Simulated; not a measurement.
The numbers below are computed, except where a source is named.
Ti3+, configuration [Ar] 3d1. Code: a radial shooting solver on a logarithmic mesh with Libxc functionals. Model: scalar-relativistic Kohn-Sham, BLYP, spin-polarised, spherical densities, point nucleus; open shells are filled with parallel spins first.

X-ray form factor f0, the Fourier transform of the density (f0(0) = 19):

| sin(theta)/lambda (1/angstrom) | f0 (electrons) |
|---|---|
| 0.05 | 18.764 |
| 0.1 | 18.090 |
| 0.15 | 17.071 |
| 0.2 | 15.832 |
| 0.25 | 14.502 |
| 0.3 | 13.187 |
| 0.4 | 10.881 |
| 0.5 | 9.179 |
| 0.6 | 8.026 |
| 0.8 | 6.674 |
| 1 | 5.747 |
| 1.25 | 4.657 |
| 1.5 | 3.665 |
| 2 | 2.298 |

The calculation behind this took 0.17 s (wall time) on one thread (processor not recorded).
